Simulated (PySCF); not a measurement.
Isomers of C4H10ClFSi, one GFN2-xTB conformer each. Single-point energies are computed at PBE0/pcSseg-1 (PySCF, gas phase, no added dispersion term), electronic only.

```json
{"SMILES": "C[Si](C)(C)[C@H](F)Cl", "GFN2-xTB relative energy (kcal/mol)": "87.5"}
{"SMILES": "CC[C@H](CCl)[SiH2]F", "GFN2-xTB relative energy (kcal/mol)": "28.2"}
{"SMILES": "CC(C)(F)[SiH2]CCl", "GFN2-xTB relative energy (kcal/mol)": "76.7"}
{"SMILES": "C[C@@H](CF)C[SiH2]Cl", "GFN2-xTB relative energy (kcal/mol)": "38.8"}
{"SMILES": "CC[SiH2][C@H](Cl)CF", "GFN2-xTB relative energy (kcal/mol)": "77.0"}
{"SMILES": "C[Si](C)(F)CCCl", "GFN2-xTB relative energy (kcal/mol)": "41.6"}
{"SMILES": "FC[C@@H]([SiH3])CCCl", "GFN2-xTB relative energy (kcal/mol)": "71.0"}
{"SMILES": "CC[C@@](C)(Cl)[SiH2]F", "GFN2-xTB relative energy (kcal/mol)": "25.8"}
{"SMILES": "CC(C)C[Si@@H](F)Cl", "GFN2-xTB relative energy (kcal/mol)": "0.0"}
{"SMILES": "C[C@]([SiH3])(Cl)CCF", "GFN2-xTB relative energy (kcal/mol)": "66.4"}
```

Conformers: `[CH3:1][CH2:2][C@H:3]([CH2:4][Cl:5])[SiH2:6][F:7]` with C1–C2–C3–C4 -71°, C2–C3–C4–Cl5 -74°, C2–C3–Si6–F7 -77°; `[CH3:1][C:2]([CH3:3])([F:4])[SiH2:5][CH2:6][Cl:7]` with C1–C2–Si5–C6 -166°, C2–Si5–C6–Cl7 179°; `[CH3:1][C@@H:2]([CH2:3][F:4])[CH2:5][SiH2:6][Cl:7]` with C1–C2–C3–F4 -171°, C1–C2–C5–Si6 170°, C2–C5–Si6–Cl7 -48°; `[CH3:1][CH2:2][SiH2:3][C@H:4]([Cl:5])[CH2:6][F:7]` with C1–C2–Si3–C4 177°, C2–Si3–C4–Cl5 -178°, Si3–C4–C6–F7 -64°; `[CH3:1][Si:2]([CH3:3])([F:4])[CH2:5][CH2:6][Cl:7]` with C1–Si2–C5–C6 -64°, Si2–C5–C6–Cl7 180°; `[F:1][CH2:2][C@@H:3]([SiH3:4])[CH2:5][CH2:6][Cl:7]` with F1–C2–C3–Si4 -58°, C2–C3–C5–C6 72°, C3–C5–C6–Cl7 63°; `[CH3:1][CH2:2][C@@:3]([CH3:4])([Cl:5])[SiH2:6][F:7]` with C1–C2–C3–C4 67°, C2–C3–Si6–F7 -38°; `[CH3:1][CH:2]([CH3:3])[CH2:4][Si@@H:5]([F:6])[Cl:7]` with C1–C2–C4–Si5 -62°, C2–C4–Si5–F6 -164°; `[CH3:1][C@:2]([SiH3:3])([Cl:4])[CH2:5][CH2:6][F:7]` with C1–C2–C5–C6 -178°, C2–C5–C6–F7 72°.

Task: What does PBE0/pcSseg-1 give for the same structures?

Result: 
```json
{"SMILES": "CC(C)C[Si@@H](F)Cl", "PBE0/pcSseg-1 E (Eh)": "-1007.48498", "PBE0/pcSseg-1 (kcal/mol)": "0.0", "GFN2-xTB (kcal/mol)": "0.0", "point group": "C1"}
{"SMILES": "C[Si](C)(F)CCCl", "PBE0/pcSseg-1 E (Eh)": "-1007.46064", "PBE0/pcSseg-1 (kcal/mol)": "15.3", "GFN2-xTB (kcal/mol)": "41.6", "point group": "C1"}
{"SMILES": "CC[C@@](C)(Cl)[SiH2]F", "PBE0/pcSseg-1 E (Eh)": "-1007.42013", "PBE0/pcSseg-1 (kcal/mol)": "40.7", "GFN2-xTB (kcal/mol)": "25.8", "point group": "C1"}
{"SMILES": "CC[C@H](CCl)[SiH2]F", "PBE0/pcSseg-1 E (Eh)": "-1007.41928", "PBE0/pcSseg-1 (kcal/mol)": "41.2", "GFN2-xTB (kcal/mol)": "28.2", "point group": "C1"}
{"SMILES": "C[C@@H](CF)C[SiH2]Cl", "PBE0/pcSseg-1 E (Eh)": "-1007.40925", "PBE0/pcSseg-1 (kcal/mol)": "47.5", "GFN2-xTB (kcal/mol)": "38.8", "point group": "C1"}
{"SMILES": "C[Si](C)(C)[C@H](F)Cl", "PBE0/pcSseg-1 E (Eh)": "-1007.39078", "PBE0/pcSseg-1 (kcal/mol)": "59.1", "GFN2-xTB (kcal/mol)": "87.5", "point group": "C1"}
{"SMILES": "CC(C)(F)[SiH2]CCl", "PBE0/pcSseg-1 E (Eh)": "-1007.35913", "PBE0/pcSseg-1 (kcal/mol)": "79.0", "GFN2-xTB (kcal/mol)": "76.7", "point group": "C1"}
{"SMILES": "CC[SiH2][C@H](Cl)CF", "PBE0/pcSseg-1 E (Eh)": "-1007.35775", "PBE0/pcSseg-1 (kcal/mol)": "79.8", "GFN2-xTB (kcal/mol)": "77.0", "point group": "C1"}
{"SMILES": "C[C@]([SiH3])(Cl)CCF", "PBE0/pcSseg-1 E (Eh)": "-1007.35180", "PBE0/pcSseg-1 (kcal/mol)": "83.6", "GFN2-xTB (kcal/mol)": "66.4", "point group": "C1"}
{"SMILES": "FC[C@@H]([SiH3])CCCl", "PBE0/pcSseg-1 E (Eh)": "-1007.34919", "PBE0/pcSseg-1 (kcal/mol)": "85.2", "GFN2-xTB (kcal/mol)": "71.0", "point group": "C1"}
```

Both levels put the same isomer lowest; measured from each level's own lowest isomer, the values differ by up to 28.4 kcal/mol (C[Si](C)(C)[C@H](F)Cl: 87.5 against 59.1). As drawn, the lowest has an Si–F bond, which the highest lacks. Neighbours under 2.5 kcal/mol apart (CC[C@@](C)(Cl)[SiH2]F and CC[C@H](CCl)[SiH2]F; CC(C)(F)[SiH2]CCl and CC[SiH2][C@H](Cl)CF; C[C@]([SiH3])(Cl)CCF and FC[C@@H]([SiH3])CCCl) can change places with a better method, another conformer or zero-point energy.

Task: Which frontier levels, dipoles and rotational constants go with these structures?

Result: 
| SMILES | HOMO (eV, PBE0/pcSseg-1) | LUMO (eV) | dipole (D) | A, B, C (MHz) |
| --- | --- | --- | --- | --- |
| CC(C)C[Si@@H](F)Cl | -8.66 | 0.44 | 2.47 | 2591, 979.6, 843.8 |
| C[Si](C)(F)CCCl | -8.15 | 0.53 | 2.93 | 3142, 732.2, 712.7 |
| CC[C@@](C)(Cl)[SiH2]F | -8.06 | 0.10 | 2.82 | 1747, 1572, 1160 |
| CC[C@H](CCl)[SiH2]F | -8.44 | 0.34 | 1.95 | 1797, 1304, 845.0 |
| C[C@@H](CF)C[SiH2]Cl | -8.43 | 0.70 | 3.14 | 2400, 1061, 953.2 |
| C[Si](C)(C)[C@H](F)Cl | -7.87 | 0.73 | 2.68 | 2102, 1247, 1066 |
| CC(C)(F)[SiH2]CCl | -7.83 | 0.34 | 2.57 | 3808, 762.8, 739.7 |
| CC[SiH2][C@H](Cl)CF | -7.99 | 0.34 | 0.99 | 2402, 994.0, 734.2 |
| C[C@]([SiH3])(Cl)CCF | -7.99 | 0.40 | 2.01 | 2034, 1374, 1180 |
| FC[C@@H]([SiH3])CCCl | -8.41 | 0.72 | 0.49 | 2506, 902.9, 755.8 |

Run times: 10 timed runs behind this (PBE0/pcSseg-1 NMR shielding; inputs of 17 atoms) took 24 to 52 s of wall time each (median 38 s), on one thread of various Arm Neoverse processors (where recorded). Some hosts were shared with other jobs, which can slow a run.
